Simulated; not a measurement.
Reactions of `N[SiH](O)[SbH2]`.

Gas-phase electronic energies from the program, PBE0-D4/def2-TZVP geometries. CCSD(T)/CBS is the MP2 limit (def2-TZVPP, def2-QZVPP) plus CCSD(T) − MP2 in def2-TZVPP, frozen cores. This one scheme is used for every species. Functionals use def2-TZVPP. B3LYP here is the variant with VWN-RPA as its local correlation; programs differ in this. def2 core potentials past Kr. For Ge, Sb outer-core shells are correlated without core-valence functions, which leaves a few kJ/mol of doubt a bond. Scalar relativity is left out up to krypton. Each species was taken in one conformer, which may not be the lowest.

| reaction | B3LYP-D4 (kJ/mol) | B2PLYP (kJ/mol) | CCSD(T)/CBS(def2) (kJ/mol) |
| --- | --- | --- | --- |
| `N[SiH](O)[SbH2]` + CH₃NH₂ → `CN[SiH](N)O` + `[SbH3]` | -47 | -49 | -43 |
| `N[SiH](O)[SbH2]` + CH₃SH → `CS[SiH](N)O` + `[SbH3]` | -40 | -40 | -38 |
| `N[SiH](O)[SbH2]` + `ClCCl` → `N[SiH](O)CCl` + `[Cl][SbH2]` | -112 | -111 | -109 |
| `N[SiH](O)[SbH2]` + NH₃ → `N[SiH](N)O` + `[SbH3]` | -44 | -50 | -42 |
| `N[SiH](O)[SbH2]` + `F[SiH2]CS` → `SC[SiH2][SbH2]` + `N[SiH](O)F` | -37 | -39 | -40 |
| `N[SiH](O)[SbH2]` + `[SiH3]S` → `N[SiH](O)S[SiH3]` + `[SbH3]` | -50 | -48 | -48 |
| `N[SiH](O)[SbH2]` + `N[SiH](O)O` → `N[Si@H](O)O[Si@@H](N)O` + `[SbH3]` | -117 | -117 | -112 |
| `N[SiH](O)[SbH2]` + `[CH3][GeH]([F])[F]` → `N[SiH2][SbH2]` + `[CH3][Ge]([OH])([F])[F]` | 55 | 52 | 53 |
| `N[SiH](O)[SbH2]` + `C=N[SiH2]Cl` → `C=N[SiH](N)O` + `Cl[SiH2][SbH2]` | -5 | -7 | -7 |
| `N[SiH](O)[SbH2]` + H–F → `N[SiH](O)F` + `[SbH3]` | -139 | -147 | -132 |

Largest T1 diagnostic: 0.014, for `[SbH3]`.

Wall-clock times of runs on species here (2 to 15 atoms): PBE0-D4/def2-TZVPP single point (25 runs), 0.15 to 8 s each on 2 to 4 threads, plus one NVIDIA H100 GPU for one of the runs; PBE0-D4/def2-TZVP vibrational analysis (19 runs), 1.2 s to 2.8 min each on 2 to 4 threads. They ran on various AMD EPYC, Arm Neoverse and Intel Xeon processors (where recorded). Some hosts and some GPUs were shared, and the program was a development build.
